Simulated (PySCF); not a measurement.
An unknown is described by computed data only.

Formula: C2H10O3Si2.

| Property | Result |
| --- | --- |
| Polarisability | 88.4 au [wB97X-D/def2-SVPD] |
| 1H NMR | chemical shifts (computed TMS as zero) by class: 5.35 (2 H), 4.69 (2 H), 4.60 (3 H), 3.69 (3 H) ppm [GIAO B3LYP/pcSseg-1] |
| UV, first state | lowest singlet excitation: 7.41 eV (167 nm, f = 0.003) [TDDFT wB97X-D/def2-SVPD] |
| Rotational structure | rotational constants A, B, C: 6.070, 0.676, 0.631 GHz [PBE0-D3(BJ)/def2-SVP] |
| NMR, other nuclei | isotropic shieldings of nuclei other than C and H, by class: 229 (1 O), 272 (1 O), 303 (1 O), 369 (1 Si), 384 (1 Si) ppm [GIAO B3LYP/pcSseg-1] |
| Dipole | 2.52 D [wB97X-D/def2-SVPD] |
| UV, strongest line | among the 10 lowest singlet transitions: S9 at 8.54 eV (145 nm, f = 0.079) [TDDFT wB97X-D/def2-SVPD] |
| Valence photoelectron | vertical ionisation energy: 10.12 eV [ΔSCF wB97X-D/def2-SVPD] |
| 13C NMR | chemical shifts (computed TMS as zero) by class: 93.3 (1 C), 51.8 (1 C) ppm [GIAO B3LYP/pcSseg-1] |
| Triplet | lowest triplet excitation (Tamm–Dancoff): 7.18 eV [TDA wB97X-D/def2-SVPD] |

Electronic properties: PySCF, gas phase, density fitting. Levels stand in brackets. Geometry: PBE0-D3(BJ)/def2-SVP, one conformer, isolated molecule. Each NMR value is the plain mean over a class of atoms that symmetry, rotation or inversion makes alike.

Problem. What is the compound? Reason from the data.

Solution. Numbering: `[CH3:1][O:2][SiH2:3][O:4][CH2:5][O:6][SiH3:7]`. Its formula, C2H10O3Si2, gives 0 degrees of unsaturation, so no ring and no π bond. 2 carbons fall into 2 classes; from least to most shielded: sp3 carbon bearing two oxygens [C5] (93.3 ppm), methoxy carbon [C1] (51.8 ppm). Hydrogen classes from least to most shielded: 2 H on an sp3 carbon bearing two oxygens, C5 (5.35 ppm), 2 H on an oxygen-bound silicon, Si3 (4.69 ppm), 3 H on an oxygen-bound silicon, Si7 (4.60 ppm), 3 H on a methoxy carbon, C1 (3.69 ppm). The other shieldings belong to: 229 ppm, silyl ether oxygen [O4]; 272 ppm, silyl ether oxygen [O6]; 303 ppm, silyl ether oxygen [O2]; 369 ppm, oxygen-bound silicon [Si3]; 384 ppm, oxygen-bound silicon [Si7]. The first electron is taken from the HOMO, whose largest Löwdin shares are 0.37 on a silyl ether oxygen, 0.13 on a silyl ether oxygen, 0.13 on the sp3 carbon bearing two oxygens and 0.10 on an oxygen-bound silicon. The optimised geometry has point group C1 and is an asymmetric top. Structure: `CO[SiH2]OCO[SiH3]`. The assignments are read from this structure; whether some other isomer fits the data as well wasn't checked.

The values belong to the conformer `[CH3:1][O:2][SiH2:3][O:4][CH2:5][O:6][SiH3:7]`: C1–O2–Si3–O4 159°, O2–Si3–O4–C5 80°, Si3–O4–C5–O6 140°, O4–C5–O6–Si7 -27°.

Wall times with 17 atoms in the input: B3LYP/pcSseg-1 NMR shielding, 40 s; PBE0-D3(BJ)/def2-SVP geometry optimisation, 6.5 min; TDDFT wB97X-D/def2-SVPD, 9.7 min. They ran on one thread of Arm Neoverse N1. Each time covers all that its run computed. The hosts were shared, so the times are rough.
